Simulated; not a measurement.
Gas-phase electronic energies from the program, PBE0-D4/def2-TZVP geometries. CCSD(T)/CBS is the MP2 limit (def2-TZVPP, def2-QZVPP) plus CCSD(T) − MP2 in def2-TZVPP, frozen cores. This one scheme is used for every species. Functionals use def2-TZVPP. HSE06 is defined as in plane-wave codes. For Ge outer-core shells are correlated without core-valence functions, which leaves a few kJ/mol of doubt a bond. Scalar relativity is left out up to krypton. Each species was taken in one conformer, which may not be the lowest.

`C[O][Ge]([F])([F])[F]` + `CNC` → `C[N](C)[Ge]([F])([F])[F]` + CH₃OH  (ligand exchange at a Ge–O bond)

`C[O][Ge]([F])([F])[F]`:

Cartesian coordinates in Å:
```
C 0.672 0.449 1.178
O 0.040 -0.667 0.556
Ge -0.627 -0.522 -1.027
F -1.860 0.652 -1.114
F -1.283 -2.019 -1.479
F 0.538 -0.072 -2.188
H 1.014 0.109 2.155
H -0.028 1.278 1.317
H 1.534 0.793 0.601
```

`CNC`:

```xyz
10

C     0.763   -0.711   -0.611
N    -0.559   -0.427   -0.101
C    -0.588    0.732    0.761
H     0.723   -1.557   -1.299
H     1.421   -0.990    0.218
H     1.235    0.139   -1.133
H    -1.203   -0.299   -0.870
H    -0.003    0.530    1.663
H    -1.614    0.938    1.074
H    -0.176    1.646    0.299
```

`C[N](C)[Ge]([F])([F])[F]`:

Z-matrix (Å, degrees):
```
C
N 1 1.448
H 1 1.091 2 110.7
H 1 1.098 2 112.4 3 121.4
H 1 1.095 2 109.5 3 -118.5
C 2 1.448 1 115.2 3 178.2
Ge 2 1.777 1 120.1 3 -25.7
H 6 1.091 2 110.7 1 -178.2
H 6 1.098 2 112.4 1 60.4
H 6 1.095 2 109.5 1 -59.7
F 7 1.708 2 110.3 1 162.9
F 7 1.708 2 110.3 1 42.2
F 7 1.715 2 117.7 1 -77.5
```

CH₃OH:

Z-matrix (Å, degrees):
```
C
O 1 1.409
H 1 1.097 2 112.4
H 1 1.090 2 107.0 3 -118.5
H 1 1.097 2 112.4 3 123.0
H 2 0.959 1 108.5 3 -61.6
```

CCSD(T)/CBS gives +7.0 kJ/mol.

Q: Another level gave +12.7 kJ/mol. Which?
A. BLYP/def2-TZVPP
B. HSE06-D4/def2-TZVPP
C. LDA (SPW92)/def2-TZVPP
D. r2SCAN0/def2-TZVPP

A: D. r2SCAN0 12.7, BLYP 17.8, LDA (SPW92) 3.8, HSE06-D4 7.9 kJ/mol.

Largest T1 diagnostic among the species: 0.012.

The D4 term adds −6.1 kJ/mol with B3LYP and −3.5 kJ/mol with PBE0; it sums over pairs of atoms, weighted by their polarisabilities, and B3LYP, whose exchange is more repulsive, gets the larger term. In def2-TZVPP, CCSD(T) changes the Hartree–Fock value by −11.3 kJ/mol (the triples alone add −0.9 kJ/mol) and MP2 changes it by −12.7 kJ/mol. Leaving LDA and LC-ωPBE aside and taking each functional with its dispersion term where it has one, the values, not all of them listed here, spread over 9.9 kJ/mol, from PBE0-D4 to B97M-V. LDA lies −8.4 kJ/mol from PBE without D4.

B3LYP here is the variant with VWN-RPA as its local correlation; programs differ in this.

CCSD(T)/CBS has its own doubt, a few kJ/mol and more with outer-core shells, so smaller differences from it don't rank the levels.

Wall-clock times of runs on species here (6 to 13 atoms): PBE0-D4/def2-TZVPP single point (4 runs), 1.2 to 24 s each on 2 threads, plus one NVIDIA H100 GPU for one of the runs; B97M-V/def2-TZVPP single point (4 runs), 4.3 to 41 s each on 2 threads, plus one NVIDIA H100 GPU for one of the runs; MP2/def2-QZVPP single point (3 runs), 8.5 s to 1.8 min each on 2 threads, plus one NVIDIA H100 GPU for 2 of the runs; PBE0-D4/def2-TZVP relaxation (4 runs), 6 s to 2.1 min each on 2 threads, plus one NVIDIA H100 GPU for 2 of the runs; PBE0-D4/def2-TZVP vibrational analysis (3 runs), 29 s to 2.4 min each on 2 threads, plus one NVIDIA H100 GPU for one of the runs; CCSD(T)/def2-QZVPP single point, 87 s on 2 threads. The processor was AMD EPYC 7R13 (where recorded). Some hosts and some GPUs were shared, and the program was a development build.
